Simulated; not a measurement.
Several starts with the same atoms were relaxed. GeFCl. Multiplicity 1 throughout.

The numbers are results of PBE/def2-TZVP, restricted as run, not measurements.

```csv
,start,first stationary point,final structure,point group,ΔE (kcal/mol)
A,bent 90,minimum,"same bonds, bent, 99°",Cs,0.0
B,linear,saddle of order 2 (C∞v; linear; against the end: Cl–Ge 2.36 against 2.20 Å; F–Ge 1.84 against 1.78 Å; sorted bond angles differing by up to 81°),"same bonds, bent, 99°",Cs,0.0
C,bent 120,minimum,"same bonds, bent, 99°",Cs,0.0
D,bent 150,minimum,"same bonds, bent, 99°",Cs,0.0
```

A symmetric start tends to keep its symmetry and may stop on a saddle point; such points were followed down their imaginary modes. ΔE is the electronic energy of the final structure above the lowest one found. Bonds are judged by distance (1.2 times the sum of covalent radii, 1.32 for bridging hydrogen, 1.5 where pieces are held stiffly; atoms across a flat four-ring of two O, N, S or halogen bridges, and doubly bridged s-block atoms, are not joined). An optimiser finds the nearest stationary point, so a lower structure may exist.
